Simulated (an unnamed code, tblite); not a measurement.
Cost and result up the ladder for trans-MnF2(en)2 (C4H16F2MnN4) (27 atoms). Charge 0, multiplicity 6. Geometry: r2SCAN-D4/def2-SVP.

```xyz
27

Mn    0.235    0.039   -0.034
F     0.715   -1.275    1.373
F    -0.006    1.393   -1.465
N     1.253    1.614    1.299
C     0.437    2.825    1.192
C    -1.018    2.521    1.533
N    -1.532    1.467    0.666
H     1.220    1.192    2.230
H     2.232    1.809    1.088
H     0.788    3.655    1.837
H     0.490    3.142    0.137
H    -1.087    2.185    2.585
H    -1.587    3.472    1.466
H    -1.402    1.730   -0.328
H    -2.512    1.264    0.858
N    -1.164   -1.858   -0.352
C    -0.583   -2.756   -1.344
C     0.936   -2.628   -1.350
N     1.333   -1.241   -1.600
H    -0.746   -2.039    0.578
H    -2.178   -1.945   -0.312
H    -0.832   -3.825   -1.179
H    -0.979   -2.490   -2.343
H     1.312   -2.880   -0.344
H     1.352   -3.347   -2.083
H     0.976   -0.878   -2.487
H     2.348   -1.145   -1.620
```

The unnamed code on 2 threads of AMD EPYC 7R13 on a shared host and a share (18 GiB) of an NVIDIA H100 80GB HBM3; xTB runs through tblite. Times are rough, summed over both states, and most runs start from the orbitals of an earlier one. PBE-QIDH/def2-TZVP serves as the yardstick here, not as an exact answer. The other state is a quintet, and no other spin of it was run.

The xTB rows come from tblite. Correlated methods freeze 15 core orbitals; core or outer-core shells of Mn are correlated, in sets that lack core-valence functions. Single mean-field runs in def2-TZVP are fitted with def2-universal-jkfit.

Second-order perturbation terms are unreliable where d shells bring near-degenerate states, and here B2PLYP/def2-TZVP, PBE-QIDH/def2-TZVP lie more than 0.4 eV from the median of the functionals without such a term.

Correlated methods converge slowly with the basis.

Raw xTB energies of ions are shifted by several eV, and xTB has no spin-polarisation term.

| level | functions | wall time | vertical IE (eV) | difference from PBE-QIDH/def2-TZVP (eV) |
| --- | --- | --- | --- | --- |
| GFN2-xTB | 65 | - | 9.06 | 1.84 |
| GFN1-xTB | 81 | - | 11.41 | 4.19 |
| PBE-D4/def2-TZVP (with forces) | 451 | 34 s | 5.68 | -1.54 |
| B2PLYP/def2-TZVP | 451 | 39 s | 6.62 | -0.59 |
| r2SCAN-D4/def2-TZVP | 451 | 41 s | 6.06 | -1.16 |
| revPBE-D4/def2-TZVP | 451 | 41 s | 5.72 | -1.50 |
| PBE0-D4/def2-TZVP | 451 | 42 s | 6.60 | -0.62 |
| PBE-QIDH/def2-TZVP (with forces) | 451 | 49 s | 7.22 | 0.00 |
